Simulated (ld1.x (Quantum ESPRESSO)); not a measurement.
# Pseudopotential generation for actinium: PAW, LDA (PZ), scalar-relativistic.

Input for ld1.x (Quantum ESPRESSO) 7.5:

```
&input
   title='Ac', zed=89., rel=1, dft='PZ', iswitch=3,
   config='[Rn] 5f0 6d1 7s1.5 7p0.5',
   nld=4, rlderiv=3.80, eminld=-5.0, emaxld=5.0, deld=0.02
 /
 &inputp
   pseudotype=3, lpaw=.true., tm=.true., lloc=-1, rcloc=1.10,
   nlcc=.true., new_core_ps=.true.,
   which_augfun='PSQ', rmatch_augfun_nc=.true.,
   file_pseudopw='Ac.UPF', file_wfcaegen='ae.wfc', file_wfcncgen='nc.wfc', file_beta='beta', file_chi='chi', file_wfcusgen='us.wfc'
 /
8
6S  1  0   2.00   0.00  2.10  2.65  0.0
7S  2  0   1.50   0.00  2.10  2.65  0.0
6P  2  1   6.00   0.00  2.65  2.85  0.0
7P  3  1   0.50   0.00  2.65  2.85  0.0
6D  3  2   1.00   0.00  3.10  3.50  0.0
6D  3  2   0.00   1.30  3.10  3.50  0.0
5F  4  3   0.00   0.00  1.05  1.35  0.0
5F  4  3   0.00   0.65  1.05  1.35  0.0
 &test
   configts(1)='5f0 6s2 6p6 6d1 7s1.5 7p0.5'
 /
```

Command:

```bash
ld1.x < Ac.in > Ac.out
```

The program printed (shortened: banner, matrices, multipoles, cross overlaps and the repeated all-electron block are left out):

```
[... start of the log left out ...]
     s(7P/7P) =  1.000000  <r> =   6.1324  <r2> =   42.7939  r(max) =   5.2011

     ------------------------ End of All-electron run ------------------------

     --------------------- Generating PAW atomic setup --------------------

      Generating local potential from pseudized AE potential:
      Matching radius rcloc =   1.1000

      Local pseudo, rcloc= 1.090 Estimated cut-off energy=    20.79 Ry

      Computing core charge for nlcc:

       r > 1.30 : true rho core
      Core charge pseudized with two Bessel functions
      Integrated core pseudo-charge :  24.28
      Wfc-us  6S rcutus= 2.681  Estimated cut-off energy=     7.87 Ry
      Wfc-us  7S rcutus= 2.681  Estimated cut-off energy=    15.91 Ry
      Wfc-us  6P rcutus= 2.819  Estimated cut-off energy=    10.63 Ry
      Wfc-us  7P rcutus= 2.819  Estimated cut-off energy=    19.00 Ry
      Wfc-us  6D rcutus= 3.530  Estimated cut-off energy=     9.18 Ry
      Wfc-us  6D rcutus= 3.530  Estimated cut-off energy=    17.00 Ry
      Wfc-us  5F rcutus= 1.365  Estimated cut-off energy=    82.08 Ry
      Wfc-us  5F rcutus= 1.365  Estimated cut-off energy=    83.73 Ry

     Required augmentation: PSQ   radius:    3.500000

     Q pseudized with Bessel functions
     Expected ecutrho=     647.8196 due to l1=  3   l2=  3

 %%%%%%%%%%%%%%%%%%%%%%%%%%%%%%%%%%%%%%%%%%%%%%%%%%%%%%%%%%%%%%%%%%%%%%%%%%%%%%
     Error in routine new_paw_hamiltonian (1):
     negative rho
 %%%%%%%%%%%%%%%%%%%%%%%%%%%%%%%%%%%%%%%%%%%%%%%%%%%%%%%%%%%%%%%%%%%%%%%%%%%%%%

     stopping ...
```

The run stopped because the spherical valence density built from the smooth waves and the augmentation charge turned negative at some radius.

The run took about 0.31 s on one core of a shared server CPU.
